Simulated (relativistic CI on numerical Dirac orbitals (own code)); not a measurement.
Computed by Dirac-Coulomb-Breit CI, separate exchange-only KLI orbitals for each configuration, QED by a radiative potential, unscaled Slater integrals (own radial code, finite nucleus).

CI space (outside the closed core [Ar]): 3d10.4s, 3d10.4p, 3d10.4d, 3d10.4f, 3d10.5s, 3d10.5p, 3d10.5d, 3d10.5f, 3d10.5g, 3d9.4p2, 3d9.4s2, 3d8.4s.4p2, 3d10.6s, 3d9.4p.4d, 3d10.6p, 3d10.6d, 3d9.4p.4f, 3d9.4s.4p, 3d10.6f, 3d8.4s.4d2, 3d9.4d2, 3d8.4s.4f2, 3d10.7s, 3d9.4d.4f, 3d9.4s.4d, 3d9.4f2, 3d10.8s, 3d9.4s.4f, 3d8.4s2.4p, 3d9.4s.5s, 3d8.4s2.4d, 3d9.4s.5p, 3d8.4s2.4f, 3d8.4s.4p.4d, 3d9.4s.5d, 3d9.4s.5f. Levels of other configurations are missing.

At this charge energies of transitions that change n are usually good to better than 1 %, and those within a shell (Δn = 0) to a few per cent.

Outline of the computed level scheme of Bk LXIX. Lowest level of each configuration: 3d10.4s 2S_1/2 at 0.00 eV; 3d10.4p 2P°_1/2 at 163.84 eV; 3d10.4d 2D_3/2 at 825.16 eV; 3d10.4f 2F°_5/2 at 1150.75 eV; 3d10.5s 2S_1/2 at 2133.33 eV; 3d10.5p 2P°_1/2 at 2212.71 eV; 3d10.5d 2D_3/2 at 2529.64 eV; 3d10.5f 2F°_5/2 at 2679.55 eV; 3d10.5g 2G_7/2 at 2753.24 eV.

Some strong electric-dipole decays among the lowest 16 levels: 3d10.5g 2G_9/2 → 3d10.4f 2F°_7/2 (1.0e+14 s⁻¹); 3d10.5g 2G_7/2 → 3d10.4f 2F°_5/2 (1.0e+14 s⁻¹); 3d10.5f 2F°_7/2 → 3d10.4d 2D_5/2 (6.0e+13 s⁻¹); 3d10.5f 2F°_5/2 → 3d10.4d 2D_3/2 (5.5e+13 s⁻¹); 3d10.5s 2S_1/2 → 3d10.4p 2P°_3/2 (3.8e+13 s⁻¹); 3d10.5d 2D_5/2 → 3d10.4p 2P°_3/2 (3.0e+13 s⁻¹); 3d10.5p 2P°_1/2 → 3d10.4s 2S_1/2 (2.6e+13 s⁻¹); 3d10.5p 2P°_1/2 → 3d10.4d 2D_3/2 (2.1e+13 s⁻¹).

LS names give the leading component of a level, which can be under half, so a name can repeat, a term be missing and a line seem to break the LS rules.

Cost: the calculation behind this needed 3.8 s (wall time) on one thread (processor not recorded).
